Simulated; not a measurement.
Task: Species: Og. Configuration: [Rn] 5f14 6d10 7s2 7p6 (a chosen configuration; the ground configuration is not known). All-electron calculation, non-relativistic Kohn-Sham, PBE, spin-polarised, spherical densities, point nucleus; relativity is left out, which matters for an element this heavy. Program: a radial shooting solver on a logarithmic mesh with Libxc functionals. Some entries of the table are withheld. Estimate them.

orbital  occ.  eigenvalue (eV)  r(max) (bohr)
1s          2        -168438.8       0.008502
2s          2        -30754.72            (1)
2p          6        -29992.22        0.03527
3s          2        -8458.422         0.1217
3p          6        -8064.775         0.1135
3d         10              (2)        0.08757
4s          2        -2480.771         0.2573
4p          6        -2283.702         0.2525
4d         10        -1912.532         0.2384
4f         14        -1388.092            (3)
5s          2              (4)         0.4971
5p          6        -569.5851         0.5027
5d         10              (5)         0.5135
5f         14        -192.1658         0.5315
6s          2        -132.4387         0.9673
6p          6         -99.7783            (6)
6d         10         -45.2480          1.136
7s          2         -14.8640          2.108
7p          6          -7.3141          2.400

Result: 
(1) 2s r(max) (bohr): 0.04570
(2) 3d eigenvalue (eV): -7328.495
(3) 4f r(max) (bohr): 0.1939
(4) 5s eigenvalue (eV): -658.6370
(5) 5d eigenvalue (eV): -406.2616
(6) 6p r(max) (bohr): 1.013

Run time: the run behind this took 0.54 s on one thread (processor not recorded).
